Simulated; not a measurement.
# Worked example: the barrier

An elementary step of CH13N2OSi3, doublet (CH₁₁N₂Si₃ ([CH3][Si]([NH][SiH3])[NH][SiH3]) + H₂O → CH₈NOSi₂ ([CH3][Si]([OH])[NH][SiH3]) + SiNH₅ ([NH2][SiH3]); bonds formed: Si1–O8, N2–H7; bonds broken: Si1–N2, H7–O8). “Start” is the structure reached by relaxing down from the saddle towards the reactants; PBE0-D4/def2-TZVP structures. The saddle:

Si1  (0.026, -1.138, 0.062)
N2  (0.707, -0.154, -1.402)
Si3  (0.043, 1.450, -1.721)
N4  (-0.547, 0.053, 1.180)
Si5  (0.355, 0.888, 2.406)
C6  (-1.589, -1.836, -0.674)
H7  (1.682, -0.189, -0.630)
O8  (1.923, -0.497, 0.565)
H9  (0.837, -0.712, -2.238)
H10  (-1.440, 1.437, -1.669)
H11  (0.585, 2.404, -0.730)
H12  (0.470, 1.841, -3.090)
H13  (-1.550, 0.130, 1.262)
H14  (-0.677, 1.560, 3.251)
H15  (1.246, 1.947, 1.870)
H16  (1.139, -0.013, 3.288)
H17  (-2.247, -1.036, -1.034)
H18  (-1.381, -2.511, -1.508)
H19  (-2.125, -2.411, 0.086)
H20  (2.540, -1.214, 0.726)
(Å)

Program: an electronic-structure code. Basis: def2-TZVPP and def2-QZVPP. Cores are frozen in the correlated methods; orbitals are unrestricted.

Energies in eV:

| quantity | saddle | start |
| --- | --- | --- |
| Hartree–Fock, triple zeta (X = 3) | -29827.91565 | -29829.37278 |
| Hartree–Fock, quadruple zeta (X = 4) | -29828.96124 | -29830.43227 |
| MP2 correlation, X = 3 | -34.03203 | -33.37001 |
| MP2 correlation, X = 4 | -36.47505 | -35.80507 |
| CCSD(T) correlation, X = 3 | -37.39241 | -36.79346 |

Q: Work out the barrier at the basis limit: extrapolate Hartree–Fock as E(X) = E∞ + A exp(−7.88 √X) and the MP2 correlation as E(X) = E∞ + B X^−2.97 (the exponents that Neese and Valeev fitted for def2-TZVPP and QZVPP), then add CCSD(T) − MP2 in triple zeta.

A: Each step is linear, so take the differences first (saddle − start): Hartree–Fock 1.45713 (X = 3) and 1.47103 (X = 4); MP2 correlation -0.66202 and -0.66998; CCSD(T) correlation -0.59895.
Two points give E∞ = E(4) + w [E(4) − E(3)], with w = 1/(exp(7.88 (2 − √3)) − 1) = 0.1377 for Hartree–Fock and w = 1/((4/3)^2.97 − 1) = 0.7407 for the correlation.
Hartree–Fock: 1.47103 + 0.1377 × 0.01390 = 1.4729 eV.
MP2 correlation: -0.66998 + 0.7407 × (-0.00796) = -0.6759 eV.
CCSD(T) − MP2: -0.59895 − (-0.66202) = 0.0631 eV.
Sum: 1.4729 + (-0.6759) + 0.0631 = 0.8601 eV, or 19.83 kcal/mol. Plain CCSD(T) in triple zeta gives 0.8582 eV, so the larger basis shifts the result by 0.0019 eV.

No T1 diagnostic of these runs exceeds 0.014. ⟨S²⟩ of the unrestricted Hartree–Fock references: 0.75 to 0.76 (a pure state has 0.75).

The step is the kind of ligand exchange by which a precursor binds to a hydroxyl group, or is hydrolysed, in atomic layer deposition of oxides. Here a small cluster stands in for the surface site.

Labels in which every atom is bracketed show which atoms are joined, not bond orders.

For scale, one of the runs: CCSD(T)/def2-TZVPP, 432 basis functions, launched by `dft run in.yaml --threads 4 --pin off --events-out ev --progress --plain --max-ram 46080MiB --backend cuda --devices 0, --max-vram 37GiB`. Hardware: 4 CPU threads of an AMD EPYC 7R13 and a share of one NVIDIA H100, shared host. Wall time 2.4 min; peak host memory 2.1 GiB.
